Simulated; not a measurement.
`CN(C)c1cc2sc(-c3cc4sc(-c5cc6sc(-c7cc8sc(C#N)cc8s7)cc6s5)cc4s3)cc2s1` with charge +1. Total charge 1; doublet. Geometry r2SCAN-D4/def2-SVP, that of the neutral singlet; atoms count from 1.

```xyz
51

C     6.871   -7.894    5.089
N     5.427   -7.895    5.197
C     4.752   -9.130    5.533
C     4.748   -6.916    4.524
C     5.273   -5.809    3.862
C     4.238   -4.998    3.336
S     4.196   -3.521    2.431
C     2.430   -3.551    2.366
C     1.723   -2.501    1.694
C     2.243   -1.364    1.077
C     1.226   -0.563    0.519
S     1.190    0.934   -0.356
C    -0.570    0.873   -0.476
C    -1.276    1.921   -1.155
C    -0.757    3.077   -1.734
C    -1.770    3.866   -2.316
S    -1.808    5.372   -3.172
C    -3.559    5.277   -3.355
C    -4.285    6.309   -4.045
C    -5.645    6.334   -4.343
C    -6.004    7.512   -5.031
S    -7.482    8.142   -5.673
C    -6.648    9.579   -6.257
C    -7.367   10.582   -6.938
N    -7.970   11.409   -7.503
C    -5.289    9.568   -5.959
C    -4.933    8.395   -5.268
S    -3.457    7.755   -4.618
C    -4.078    4.123   -2.771
C    -3.067    3.334   -2.192
S    -3.028    1.822   -1.339
C    -1.091   -0.263    0.142
C    -0.076   -1.066    0.698
S    -0.038   -2.565    1.574
C     1.917   -4.666    3.023
C     2.939   -5.471    3.565
S     2.980   -6.965    4.461
H     7.221   -8.102    4.058
H     7.273   -6.915    5.396
H     7.283   -8.657    5.762
H     3.799   -8.914    6.044
H     4.534   -9.760    4.647
H     5.377   -9.706    6.230
H     6.339   -5.606    3.762
H     3.311   -1.140    1.045
H     0.306    3.323   -1.723
H    -6.331    5.529   -4.079
H    -4.615   10.378   -6.242
H    -5.141    3.879   -2.768
H    -2.160   -0.483    0.180
H     0.846   -4.869    3.100
```

Single mean-field runs in def2-SVP are fitted with def2-universal-jkfit.

(1) Estimate the Mulliken populations of the heavy atoms from the PBE0/def2-SVP orbitals of the program.

(2) Where does the spin sit?

(3) And the Mayer bond orders between bonded heavy atoms (over 0.3, the first 40 of 44)?

Results:

(1) 
```json
{"atom": "C1", "charge (e)": "0.04", "spin (α − β)": "-0.01"}
{"atom": "N2", "charge (e)": "-0.36", "spin (α − β)": "0.11"}
{"atom": "C3", "charge (e)": "0.03", "spin (α − β)": "-0.01"}
{"atom": "C4", "charge (e)": "0.05", "spin (α − β)": "0.07"}
{"atom": "C5", "charge (e)": "-0.03", "spin (α − β)": "0.05"}
{"atom": "C6", "charge (e)": "-0.05", "spin (α − β)": "0.06"}
{"atom": "S7", "charge (e)": "0.19", "spin (α − β)": "-0.03"}
{"atom": "C8", "charge (e)": "-0.09", "spin (α − β)": "0.09"}
{"atom": "C9", "charge (e)": "-0.09", "spin (α − β)": "0.05"}
{"atom": "C10", "charge (e)": "-0.01", "spin (α − β)": "0.06"}
{"atom": "C11", "charge (e)": "-0.05", "spin (α − β)": "0.04"}
{"atom": "S12", "charge (e)": "0.19", "spin (α − β)": "-0.03"}
{"atom": "C13", "charge (e)": "-0.08", "spin (α − β)": "0.11"}
{"atom": "C14", "charge (e)": "-0.10", "spin (α − β)": "-0.01"}
{"atom": "C15", "charge (e)": "-0.01", "spin (α − β)": "0.08"}
{"atom": "C16", "charge (e)": "-0.06", "spin (α − β)": "0.00"}
{"atom": "S17", "charge (e)": "0.20", "spin (α − β)": "-0.02"}
{"atom": "C18", "charge (e)": "-0.09", "spin (α − β)": "0.11"}
{"atom": "C19", "charge (e)": "-0.11", "spin (α − β)": "-0.04"}
{"atom": "C20", "charge (e)": "0.01", "spin (α − β)": "0.07"}
{"atom": "C21", "charge (e)": "-0.06", "spin (α − β)": "-0.02"}
{"atom": "S22", "charge (e)": "0.25", "spin (α − β)": "0.00"}
{"atom": "C23", "charge (e)": "-0.25", "spin (α − β)": "0.06"}
{"atom": "C24", "charge (e)": "-0.08", "spin (α − β)": "-0.02"}
{"atom": "N25", "charge (e)": "0.04", "spin (α − β)": "0.03"}
{"atom": "C26", "charge (e)": "0.08", "spin (α − β)": "-0.03"}
{"atom": "C27", "charge (e)": "-0.05", "spin (α − β)": "0.05"}
{"atom": "S28", "charge (e)": "0.19", "spin (α − β)": "0.00"}
{"atom": "C29", "charge (e)": "-0.01", "spin (α − β)": "-0.04"}
{"atom": "C30", "charge (e)": "-0.05", "spin (α − β)": "0.08"}
{"atom": "S31", "charge (e)": "0.18", "spin (α − β)": "-0.01"}
{"atom": "C32", "charge (e)": "-0.01", "spin (α − β)": "-0.02"}
{"atom": "C33", "charge (e)": "-0.04", "spin (α − β)": "0.09"}
{"atom": "S34", "charge (e)": "0.19", "spin (α − β)": "-0.02"}
{"atom": "C35", "charge (e)": "0.00", "spin (α − β)": "0.03"}
{"atom": "C36", "charge (e)": "-0.05", "spin (α − β)": "0.08"}
{"atom": "S37", "charge (e)": "0.15", "spin (α − β)": "-0.02"}
```
Mulliken values and Mayer orders depend strongly on the basis.

(2) Summed by element: C 0.97, N 0.14, S -0.13, H 0.02, of 1 unpaired in all. Largest on single atoms: C13 0.11, N2 0.11, C18 0.11.

(3) C1–N2 0.96 (1.45 Å); N2–C3 0.95 (1.45 Å); N2–C4 1.25 (1.37 Å); C4–C5 1.36 (1.39 Å); C4–S37 1.11 (1.77 Å); C5–C6 1.34 (1.42 Å); C6–S7 1.10 (1.73 Å); C6–C36 1.33 (1.40 Å); S7–C8 1.08 (1.77 Å); C8–C9 1.30 (1.43 Å); C8–C35 1.39 (1.39 Å); C9–C10 1.39 (1.39 Å); C9–S34 1.09 (1.77 Å); C10–C11 1.38 (1.41 Å); C11–S12 1.08 (1.73 Å); C11–C33 1.32 (1.41 Å); S12–C13 1.10 (1.77 Å); C13–C14 1.28 (1.43 Å); C13–C32 1.40 (1.39 Å); C14–C15 1.41 (1.39 Å); C14–S31 1.09 (1.77 Å); C15–C16 1.36 (1.41 Å); C16–S17 1.08 (1.73 Å); C16–C30 1.34 (1.41 Å); S17–C18 1.11 (1.76 Å); C18–C19 1.20 (1.44 Å); C18–C29 1.46 (1.39 Å); C19–C20 1.48 (1.39 Å); C19–S28 1.10 (1.76 Å); C20–C21 1.31 (1.41 Å); C21–S22 1.09 (1.73 Å); C21–C27 1.36 (1.41 Å); S22–C23 1.10 (1.76 Å); C23–C24 1.23 (1.41 Å); C23–C26 1.48 (1.39 Å); C24–N25 2.94 (1.17 Å); C26–C27 1.30 (1.41 Å); C27–S28 1.09 (1.73 Å); C29–C30 1.33 (1.41 Å); C30–S31 1.09 (1.74 Å).
